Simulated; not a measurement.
The gradient vanishes at this geometry of [TaH6]−.

```xyz
7

Ta     0.0000     0.0000    -0.1426
H      1.1605     0.0000     1.2176
H     -0.5802     1.0049     1.2176
H     -0.5802    -1.0049     1.2176
H      1.6890     0.0000    -0.8742
H     -0.8445     1.4627    -0.8742
H     -0.8445    -1.4627    -0.8742
```
Charge -1, spin multiplicity 1.

**Question.** Minimum or saddle, according to PBE/def2-TZVPD with def2 ECPs, restricted as run?

**Answer.** Minimum. Harmonic wavenumbers (cm⁻¹): 464, 464, 558, 648, 668, 668, 790, 790, 947, 1594, 1594, 1624 (the lowest ones). Spin–orbit coupling is left out, which matters for heavy atoms.
